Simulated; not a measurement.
Program: an electronic-structure code.

input.yaml

```yaml
crystal:
  lattice:
    - [-2.29, -3.966396, 0.0]
    - [3.435, -1.983198, 0.0]
    - [0.0, 0.0, 7.17686]
  atoms:
    - { symbol: Be, position: [0.74973533, 0.50246277, 0.00603729] }
    - { symbol: Be, position: [0.49497637, 0.34058846, 0.24329658] }
    - { symbol: Be, position: [0.75014085, 0.5019, 0.48216213] }
    - { symbol: Be, position: [0.47929121, 0.32430747, 0.75815755] }
    - { symbol: Be, position: [0.49507372, -0.00771042, 0.00616231] }
    - { symbol: Be, position: [0.24971555, 0.83865405, 0.24438888] }
    - { symbol: Be, position: [0.48071232, 0.00913434, 0.4924557] }
    - { symbol: Be, position: [0.24961723, 0.7993436, 0.75860141] }
    - { symbol: Be, position: [0.24971401, 0.49458971, 0.00599761] }
    - { symbol: Be, position: [0.0046796, 0.34050072, 0.24330711] }
    - { symbol: Be, position: [0.24973798, 0.53412973, 0.49221858] }
    - { symbol: Be, position: [0.01974329, 0.3237872, 0.75791663] }
    - { symbol: Be, position: [0.00447906, -0.00758791, 0.00615293] }
    - { symbol: Be, position: [0.74971213, 0.83175577, 0.24276608] }
    - { symbol: Be, position: [0.01842191, 0.00982298, 0.49267899] }
    - { symbol: Be, position: [0.74998022, 0.83721893, 0.76441116] }
    - { symbol: C, position: [0.74914843, 0.17171299, 0.62449156] }
basis:
  ecutwfc: 420.0
kpoints:
  mp_grid: { grid: [4, 4, 3] }
hamiltonian:
  xc: pbe
scf:
  occupations: { method: gaussian, width: 0.1 }
  lower_state_search: "off"
  max_iter: 76
neb:
  images: 3
  f_tol: 0.05
  max_iterations: 8
  order_check: false
  final_atoms:
    - { symbol: Be, position: [0.74973533, 0.50246277, 0.00603729] }
    - { symbol: Be, position: [0.49497637, 0.34058846, 0.24329658] }
    - { symbol: Be, position: [0.75014085, 0.5019, 0.48216213] }
    - { symbol: Be, position: [0.47929121, 0.32430747, 0.75815755] }
    - { symbol: Be, position: [0.49507372, -0.00771042, 0.00616231] }
    - { symbol: Be, position: [0.24971555, 0.83865405, 0.24438888] }
    - { symbol: Be, position: [0.48071232, 0.00913434, 0.4924557] }
    - { symbol: Be, position: [0.24961723, 0.7993436, 0.75860141] }
    - { symbol: Be, position: [0.24971401, 0.49458971, 0.00599761] }
    - { symbol: Be, position: [0.0046796, 0.34050072, 0.24330711] }
    - { symbol: Be, position: [0.24973798, 0.53412973, 0.49221858] }
    - { symbol: Be, position: [0.01974329, 0.3237872, 0.75791663] }
    - { symbol: Be, position: [0.00447906, -0.00758791, 0.00615293] }
    - { symbol: Be, position: [0.74971213, 0.83175577, 0.24276608] }
    - { symbol: Be, position: [0.01842191, 0.00982298, 0.49267899] }
    - { symbol: Be, position: [0.74998022, 0.83721893, 0.76441116] }
    - { symbol: C, position: [0.74914843, 0.17171299, 0.62449156] }
```

Run as:

```bash
$ dft run input.yaml --threads 1 --pin off --max-ram 3072MiB --backend cpu --events-out ev --progress --plain --runs-dir out
```

**Question.** Does this input run?

**Answer.** The program refused the input.

```
Error: invalid value for `neb.final_atoms`: is identical to crystal.atoms — the two endpoints must differ for a path to exist
```

Timing: the PBE path search behind this (17 atoms in its input) lasted 0.02 s of wall time on one thread of Arm Neoverse V1. The host was shared with other jobs. The program was a development build.
